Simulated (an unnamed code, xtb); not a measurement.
PBE against PBE0 for C2H6Cl2Si (SMILES ClCC[SiH2]Cl), multiplicity 1. Each level is taken at its own relaxed geometries (xtb for GFN2-xTB; the unnamed code for the rest; where no basis is named, def2-TZVP; DFT functionals carry a dispersion term only where D3 is named).

The structure compared is the lowest at PBE0 among those that both levels reach and that pass the checks made (modes over 15 cm⁻¹, clear bonding, no singlet with degenerate open orbitals and, where defined, T1 under 0.022 for singlets or 0.03 for open shells and <S²> within 0.1 of the pure value). Its geometry at PBE0:

```xyz
11

Cl    -1.8404    -1.4399     1.8111
C     -0.8612    -0.1519     1.0425
C     -0.0439    -0.6794    -0.1116
Si     1.0271     0.6167    -0.9360
Cl    -0.1547     2.1234    -1.6964
H     -0.2331     0.2602     1.8323
H     -1.5656     0.6143     0.7216
H     -0.6976    -1.1207    -0.8700
H      0.6262    -1.4763     0.2313
H      1.7825     0.0163    -2.0605
H      1.9606     1.2373     0.0355
```
Charge 0, spin multiplicity 1.

```csv
quantity,GFN2-xTB,PBE,PBE0,PBE − PBE0
"ClCC[SiH2]Cl (Cs) above ClCC[SiH2]Cl (C1) [another conformation, C–C–Si–Cl torsions 180° against 61°] (kcal/mol)",0.2,0.6,0.6,0.0
"ClCC[SiH2]Cl (C1) above ClCC[SiH2]Cl (C1) [another conformation, Cl–C–C–Si torsions 55° against 179°] (kcal/mol)",-0.4,0.8,0.7,+0.1
"ClCC[SiH2]Cl (C1) above ClCC[SiH2]Cl (C1) [another conformation, Cl–C–C–Si torsions 60° against 179°] (kcal/mol)",0.7,2.1,2.1,0.0
mean Cl–C bond (Å),1.793,1.813,1.791,+0.021
mean Cl–Si bond (Å),2.012,2.075,2.060,+0.015
mean C–C bond (Å),1.514,1.516,1.509,+0.007
mean C–H bond (Å),1.090,1.100,1.092,+0.007
mean C–Si bond (Å),1.909,1.886,1.873,+0.013
mean Si–H bond (Å),1.460,1.492,1.483,+0.010
highest mode (cm⁻¹),3000,3069,3157,-88
harmonic zero-point energy (kcal/mol),46.06,46.10,47.63,-1.53
```

Energy differences are electronic, without zero-point terms. The ab initio and DFT runs are restricted. Only some starts were tried; other isomers or loose complexes may lie lower. Modes are matched by rank, not by symmetry. 

PBE0 is itself an approximate functional, so these are differences between two approximations. Differences are taken before rounding.
Bonds are judged by distance (1.2 times the sum of covalent radii, 1.32 for bridging hydrogen, 1.5 where pieces are held stiffly; atoms across a flat four-ring of two O, N, S or halogen bridges, and doubly bridged s-block atoms, are not joined).
